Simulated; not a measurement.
Consider the formal exchange of groups at a B–C bond: `C=C(F)BC` + `FCCl` → `CBC(F)Cl` + `C=CF`.

Program: an electronic-structure code. Geometries: PBE0-D4/def2-TZVP. ΔE: electronic, gas phase. CCSD(T)/CBS adds triple-zeta CCSD(T) − MP2 to the extrapolated MP2 energy (def2 sets, frozen cores). This one scheme is used for every species. Functionals use def2-TZVPP. One conformer a species, not always the lowest. Close contacts that the SMILES don't draw, and that count in the energies: Cl···B 2.39 Å in `CBC(F)Cl`.

```csv
level,ΔE (kcal/mol)
PBE0-D4,3.0
ωB97M-V,2.9
r2SCAN,2.5
CCSD/def2-TZVPP,3.7
CCSD(T)/def2-TZVPP,3.2
MP2/def2-QZVPP,3.3
SCS-MP2/def2-QZVPP,4.0
HF/CBS(def2),6.5
```

(1) What does CCSD(T)/CBS give? (An estimate is asked.)

Largest T1 diagnostic among the species: 0.012.

Results:

(1) The program gave: +3.5 kcal/mol. The listed levels differ from it by -0.5, -0.6, -1.0, 0.2, -0.3, -0.2, 0.5, 3.0 kcal/mol.

In def2-TZVPP, CCSD(T) changes the Hartree–Fock value by −3.1 kcal/mol (the triples alone add −0.5 kcal/mol) and MP2 changes it by −3.2 kcal/mol.

CCSD(T)/CBS has its own doubt, a few kJ/mol and more with outer-core shells, so smaller differences from it don't rank the levels.

Wall times of runs on species here (5 to 11 atoms): PBE0-D4/def2-TZVPP single point (4 runs), 0.6 to 1.9 s each; PBE0-D4/def2-TZVP vibrational analysis (3 runs), 9.5 to 59 s each. They ran on 2 to 4 threads of Arm Neoverse V2 or Intel Xeon 6975P-C (where recorded). Some hosts were shared, so the times are rough. The program was a development build.
